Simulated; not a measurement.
A further run on NiH2(SeMe2)2 (C₄H₁₄NiSe₂).

```yaml
crystal:
  periodic: [false, false, false]
  atoms:
    - {symbol: Ni, position_ang: [0.854552, 0.828305, -0.233010]}
    - {symbol: H, position_ang: [2.224246, 1.436948, -0.435803]}
    - {symbol: H, position_ang: [1.489781, 2.157888, -0.576393]}
    - {symbol: Se, position_ang: [-1.280909, 1.378918, 0.018896]}
    - {symbol: C, position_ang: [-2.479232, -0.009721, -0.735805]}
    - {symbol: C, position_ang: [-1.753840, 2.741161, -1.338731]}
    - {symbol: H, position_ang: [-2.142834, -0.288031, -1.752273]}
    - {symbol: H, position_ang: [-3.521769, 0.363173, -0.757768]}
    - {symbol: H, position_ang: [-2.413983, -0.889962, -0.069107]}
    - {symbol: H, position_ang: [-1.501292, 2.368970, -2.349383]}
    - {symbol: H, position_ang: [-2.830572, 2.990875, -1.269076]}
    - {symbol: H, position_ang: [-1.136277, 3.629089, -1.109312]}
    - {symbol: Se, position_ang: [1.332079, -1.330554, -0.032962]}
    - {symbol: C, position_ang: [0.207534, -2.197326, 1.351974]}
    - {symbol: C, position_ang: [3.012705, -1.514367, 0.998356]}
    - {symbol: H, position_ang: [0.207135, -1.587482, 2.274994]}
    - {symbol: H, position_ang: [0.584286, -3.218098, 1.558260]}
    - {symbol: H, position_ang: [-0.819703, -2.256321, 0.945673]}
    - {symbol: H, position_ang: [2.922640, -0.980527, 1.963044]}
    - {symbol: H, position_ang: [3.244056, -2.585081, 1.161107]}
    - {symbol: H, position_ang: [3.801404, -1.037847, 0.387300]}
basis:
  gaussian: {orbitals: def2-mTZVP, point_charges: [{charge: 1.00, position_ang: [6.374, 0.666, -0.192]}]}
hamiltonian: {xc: {name: r2SCAN50}, dispersion: d3bjatm}
output: {forces: true}
```

```sh
$ dft run in.yaml --threads 4 --pin off --events-out ev --progress --plain --max-ram 8704MiB
```

Output, abridged:

```
Functional definition: r2SCAN50
  name "r2SCAN50"
  cite "Bursch, Neugebauer, Ehlert & Grimme, J. Chem. Phys. 156, 134105 (2022) doi:10.1063/5.0086040"
  cite "Furness, Kaplan, Ning, Perdew & Sun, J. Phys. Chem. Lett. 11, 8208 (2020) doi:10.1021/acs.jpclett.0c02405"
  cite "Furness, Kaplan, Ning, Perdew & Sun, J. Phys. Chem. Lett. 11, 9248 (2020) doi:10.1021/acs.jpclett.0c03077"
  parent r2scan
  parameter a = 0.5
  parameter k0 = 0.174
  parameter k1 = 0.065
  parameter a1 = 4.9479
  exchange = (1 - a)*r2scan_x(k0 = k0, k1 = k1, a1 = a1) + a*exact_x
  correlation = r2scan_c
2216 factors; integrals over basis functions are off by at most 1.1e-3 eV
mean field evaluation 1: about -176089.7679 eV, gradient 1.3e2 eV
mean field evaluation 2: about -175359.6922 eV, gradient 5.0e2 eV
mean field evaluation 4: about -176101.4780 eV, gradient 8.9e1 eV
mean field evaluation 8: about -176111.0675 eV, gradient 3.6e0 eV
mean field evaluation 16: about -176111.0748 eV, gradient 1.3e-2 eV
mean field -176111.07482163 eV, -6471.9626273209 hartree, gradient 6.0e-5 eV, S^2 0.000000; 0 other end points of the search recorded, 0 dependent functions left out
the calculation of the forces begins
reference -176111.07483273 eV, -6471.9626277289 hartree; 67, 67 occupied and 156, 156 virtual orbitals, 2216 factors
Total energy: -176111.33271976 eV, -6471.9721049024 hartree
Atom 0 at     0.854552     0.828305    -0.233010 Å, force     0.717210     0.315703    -0.165161 eV/Å
Atom 1 at     2.224246     1.436948    -0.435803 Å, force     0.074030    -0.179017    -0.032939 eV/Å
Atom 2 at     1.489781     2.157888    -0.576393 Å, force    -0.318938    -0.068080     0.121900 eV/Å
Atom 3 at    -1.280909     1.378918     0.018896 Å, force    -1.204154     0.157166    -1.040122 eV/Å
Atom 4 at    -2.479232    -0.009721    -0.735805 Å, force     0.056303    -0.155611     0.068699 eV/Å
Atom 5 at    -1.753840     2.741161    -1.338731 Å, force     0.148087     0.143489     0.002036 eV/Å
Atom 6 at    -2.142834    -0.288031    -1.752273 Å, force    -0.288545     0.256482     0.852540 eV/Å
Atom 7 at    -3.521769     0.363173    -0.757768 Å, force     0.919588    -0.291151     0.049521 eV/Å
Atom 8 at    -2.413983    -0.889962    -0.069107 Å, force    -0.118417     0.710434    -0.568061 eV/Å
Atom 9 at    -1.501292     2.368970    -2.349383 Å, force    -0.214467     0.278298     0.876996 eV/Å
Atom 10 at    -2.830572     2.990875    -1.269076 Å, force     0.929452    -0.245303    -0.014203 eV/Å
Atom 11 at    -1.136277     3.629089    -1.109312 Å, force    -0.543076    -0.703088    -0.213804 eV/Å
Atom 12 at     1.332079    -1.330554    -0.032962 Å, force     0.195331    -0.627090     1.073775 eV/Å
Atom 13 at     0.207534    -2.197326     1.351974 Å, force    -0.042402    -0.070831     0.048116 eV/Å
Atom 14 at     3.012705    -1.514367     0.998356 Å, force    -0.045576    -0.047587     0.143442 eV/Å
Atom 15 at     0.207135    -1.587482     2.274994 Å, force     0.003030    -0.496753    -0.792842 eV/Å
Atom 16 at     0.584286    -3.218098     1.558260 Å, force    -0.334549     0.863066    -0.196834 eV/Å
Atom 17 at    -0.819703    -2.256321     0.945673 Å, force     0.881199     0.034082     0.333669 eV/Å
Atom 18 at     2.922640    -0.980527     1.963044 Å, force     0.066472    -0.446349    -0.791708 eV/Å
Atom 19 at     3.244056    -2.585081     1.161107 Å, force    -0.145719     0.901846    -0.128695 eV/Å
Atom 20 at     3.801404    -1.037847     0.387300 Å, force    -0.561844    -0.352540     0.380962 eV/Å
Dipole moment:    -0.999987    -0.420664     0.124522 e Å
```

It took 11 s on 4 threads of Intel Xeon Platinum 8488C on a shared host, peak host memory 1 GiB.
